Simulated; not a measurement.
Reactions of CH5NSSi (`C=N[SiH2]S`).

Gas-phase electronic energies from the program, PBE0-D4/def2-TZVP geometries. CCSD(T)/CBS adds triple-zeta CCSD(T) − MP2 to the extrapolated MP2 energy (def2 sets, frozen cores). This one scheme is used for every species. DFT in def2-TZVPP. For Br, Ge outer-core shells are correlated without core-valence functions, which leaves a few kJ/mol of doubt a bond. Scalar relativity is left out up to krypton. Each species was taken in one conformer, which may not be the lowest.

```csv
reaction,MP2/CBS(def2) (kJ/mol),CCSD/CBS(def2) (kJ/mol),HF/CBS(def2) (kJ/mol),ωB97X-V (kJ/mol)
`C=N[SiH2]S` + `C[NH][Al]([NH2])[OH]` → `C=N[SiH2]NC` + `[NH2][Al]([OH])[SH]`,-30,-30,-34,-31
`C=N[SiH2]S` + `[SiH3]N[SiH2]Br` → `C=N[SiH2]Br` + `[SiH3]N[SiH2]S`,4,4,4,4
`C=N[SiH2]S` + NH₃ → `C=N[SiH2]N` + H₂S,8,3,-6,4
`C=N[SiH2]S` + `BN(C)C` → `CN(C)[SiH2]S` + `BN=C`,26,26,35,22
`C=N[SiH2]S` + `[SiH3][GeH3]` → `S[SiH2][SiH2][GeH3]` + `C=N`,38,33,56,33
`C=N[SiH2]S` + `O[SiH2][SiH](Cl)Cl` → `C=N[SiH2][SiH2]O` + `S[SiH](Cl)Cl`,4,6,14,4
`C=N[SiH2]S` + `[NH2][Ge][SH]` → `C=N[SiH](S)S` + `[NH2][GeH]`,43,42,47,40
`C=N[SiH2]S` + `[OH][Al]([OH])[SiH3]` → `O[SiH2]S` + `C=[N][Al]([OH])[SiH3]`,10,8,2,6
`C=N[SiH2]S` + `B[SiH](C)S` → `S[SiH2]S` + `B[SiH](C)N=C`,6,6,7,6
`C=N[SiH2]S` + `BCCN` → `NC[SiH2]S` + `BCN=C`,72,70,78,65
```

**Question.** Give the CCSD(T)/CBS values in the same order. (Estimate.)

**Answer.** The calculation gave: -30, 4, 6, 25, 31, 4, 41, 8, 6, 68 kJ/mol.

Largest T1 diagnostic: 0.016, for `BN=C`.

Wall-clock times of runs on species here (3 to 14 atoms): PBE0-D4/def2-TZVPP single point (31 runs), 0.25 to 8.5 s each; wB97X-V/def2-TZVPP single point (31 runs), 0.45 to 22 s each; CCSD(T)/def2-TZVPP single point (31 runs), 0.3 s to 14 min each; PBE0-D4/def2-TZVP vibrational analysis (23 runs), 2.9 s to 5.8 min each. They ran on 2 to 4 threads of various AMD EPYC, Arm Neoverse and Intel Xeon processors (where recorded). Some hosts were shared, and the program was a development build.
